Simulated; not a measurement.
Ionisation ladder of lawrencium, from Lr66+ to Lr87+. Each ion is in the ground configuration listed by NIST, and IE = E(next ion) - E(this ion). Calculated with a radial shooting solver on a logarithmic mesh with Libxc functionals: Dirac Kohn-Sham, exchange-only PBE, spin-unpolarised, spherical densities, finite nucleus; open shells fill j = l - 1/2 first; Fermi nuclear charge, rms radius 5.95 fm (estimated from 0.836 A^(1/3) + 0.57 fm).

| species | configuration | E (hartree) | IE, Delta-SCF (eV) | -e(HOMO) (eV) | HOMO | IE, NIST (eV) | kind | error (eV) |
|---|---|---|---|---|---|---|---|---|
| Lr66+ | [Kr] 4d1 | -33948.1502 | 4636.8 | 4591.1 | 4d3/2 | 4630 | theory | +6.8 |
| Lr67+ | [Kr] | -33777.7510 | 4994.3 | 4950.9 | 4p3/2 | 4990 | theory | +4.3 |
| Lr68+ | [Ar] 3d10 4s2 4p5 | -33594.2136 | 5081.2 | 5037.7 | 4p3/2 | 5070 | theory | +11.2 |
| Lr69+ | [Ar] 3d10 4s2 4p4 | -33407.4823 | 5168.3 | 5124.7 | 4p3/2 | 5160 | theory | +8.3 |
| Lr70+ | [Ar] 3d10 4s2 4p3 | -33217.5510 | 5255.5 | 5211.9 | 4p3/2 | 5250 | theory | +5.5 |
| Lr71+ | [Ar] 3d10 4s2 4p2 | -33024.4150 | 5947.1 | 5898.0 | 4p1/2 | 5920 | theory | +27.1 |
| Lr72+ | [Ar] 3d10 4s2 4p1 | -32805.8643 | 6045.4 | 5996.2 | 4p1/2 | 6030 | theory | +15.4 |
| Lr73+ | [Ar] 3d10 4s2 | -32583.6992 | 6317.7 | 6269.7 | 4s1/2 | 6290 | theory | +27.7 |
| Lr74+ | [Ar] 3d10 4s1 | -32351.5278 | 6414.2 | 6365.8 | 4s1/2 | 6390 | theory | +24.2 |
| Lr75+ | [Ar] 3d10 | -32115.8099 | 9926.1 | 9827.9 | 3d5/2 | 9920 | theory | +6.1 |
| Lr76+ | [Ar] 3d9 | -31751.0336 | 10123.3 | 10024.5 | 3d5/2 | 10110 | theory | +13.3 |
| Lr77+ | [Ar] 3d8 | -31379.0079 | 10322.0 | 10222.4 | 3d5/2 | 10310 | theory | +12.0 |
| Lr78+ | [Ar] 3d7 | -30999.6806 | 10522.1 | 10421.8 | 3d5/2 | 10520 | theory | +2.1 |
| Lr79+ | [Ar] 3d6 | -30613.0003 | 10723.6 | 10622.6 | 3d5/2 | 10720 | theory | +3.6 |
| Lr80+ | [Ar] 3d5 | -30218.9169 | 10926.4 | 10824.7 | 3d5/2 | 10920 | theory | +6.4 |
| Lr81+ | [Ar] 3d4 | -29817.3809 | 11489.4 | 11382.4 | 3d3/2 | 11470 | theory | +19.4 |
| Lr82+ | [Ar] 3d3 | -29395.1548 | 11704.2 | 11596.5 | 3d3/2 | 11680 | theory | +24.2 |
| Lr83+ | [Ar] 3d2 | -28965.0336 | 11920.4 | 11812.1 | 3d3/2 | 11910 | theory | +10.4 |
| Lr84+ | [Ar] 3d1 | -28526.9669 | 12137.9 | 12028.9 | 3d3/2 | 12120 | theory | +17.9 |
| Lr85+ | [Ar] | -28080.9066 | 12736.2 | 12643.9 | 3p3/2 | 12710 | theory | +26.2 |
| Lr86+ | [Ne] 3s2 3p5 | -27612.8583 | 12921.1 | 12828.6 | 3p3/2 | 12890 | theory | +31.1 |
| Lr87+ | [Ne] 3s2 3p4 | -27138.0169 | 13106.2 | 13013.6 | 3p3/2 | 13090 | theory | +16.2 |

Reference values: NIST Atomic Spectra Database (exp. = measured, semi-emp. = semi-empirical, theory = theoretical value adopted there). The ionisation energy per charge of the ion left behind rises most, in proportion, at Lr75+ ([Ar] 3d10), from 85.523 to 130.61 eV. Spin polarisation and multiplet splitting are left out, so open shells lie too high by an amount that depends on their filling.

Beside tabulated values, note that spin-unpolarised runs miss the spin-polarisation part of the exchange energy of open shells.

Run times: 23 timed runs behind this took 0.04 to 0.09 s of wall time each (median 0.06 s), on one thread (processor not recorded).
